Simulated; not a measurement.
Reaction (atomization): `C=CC[Si](Cl)(Cl)CC=C` → 6 C• + 2 Cl• + 10 H• + Si•

Calculated with an electronic-structure code (gas phase, PBE0-D4/def2-TZVP geometries, no zero-point term in ΔE). CCSD(T)/CBS is the MP2 limit (def2-TZVPP, def2-QZVPP) plus CCSD(T) − MP2 in def2-TZVPP, frozen cores. This one scheme is used for every species, atoms too. For atomizations the MP2-based limit and the directly extrapolated one differ by several kJ/mol either way, and by 10 to 25 for some Ge, Se and Sn compounds, so smaller differences from it don't rank the levels. Functionals use def2-TZVPP. B3LYP here is the variant with VWN-RPA as its local correlation; programs differ in this. No spin–orbit coupling; open shells (•) take unrestricted orbitals. Spin–orbit coupling would lower the free atoms: a little for C, Cl, Si. Each species was taken in one conformer, which may not be the lowest.

```csv
level,ΔE (kJ/mol),difference from CCSD(T)/CBS
revPBE-D4,7760.0,7.1
B3LYP-D4,7748.0,-4.9
CAM-B3LYP-D4,7767.7,14.8
revPBE,7592.8,-160.1
r2SCAN,7779.0,26.1
B3LYP,7651.2,-101.7
r2SCAN0,7688.3,-64.6
MP2/def2-SVP,7491.9,-261.0
HF/def2-TZVPP,5830.0,-1922.9
CCSD(T)/def2-TZVPP,7565.8,-187.1
CCSD(T)/CBS,7752.9,0
```

Largest T1 diagnostic among the species: 0.012.

The D4 term adds +96.9 kJ/mol with B3LYP and +52.9 kJ/mol with PBE0; it sums over pairs of atoms, weighted by their polarisabilities, and B3LYP, whose exchange is more repulsive, gets the larger term. In def2-TZVPP, CCSD(T) changes the Hartree–Fock value by +1735.8 kJ/mol (the triples alone add +120.1 kJ/mol) and MP2 changes it by +1882.8 kJ/mol; breaking electron pairs costs correlation energy, which Hartree–Fock lacks.

Wall-clock times of runs on species here (19 atoms): PBE0-D4/def2-TZVPP single point, 12 s; B3LYP-D4/def2-TZVPP single point, 13 s; revPBE-D4/def2-TZVPP single point, 13 s; PBE-D4/def2-TZVPP single point, 13 s; CAM-B3LYP-D4/def2-TZVPP single point, 14 s; CCSD(T)/def2-TZVPP single point, 46 s. They ran on one NVIDIA H100 GPU, with 5 threads of AMD EPYC 7R13. The hosts and some GPUs were shared, so the times are rough. The program was a development build.
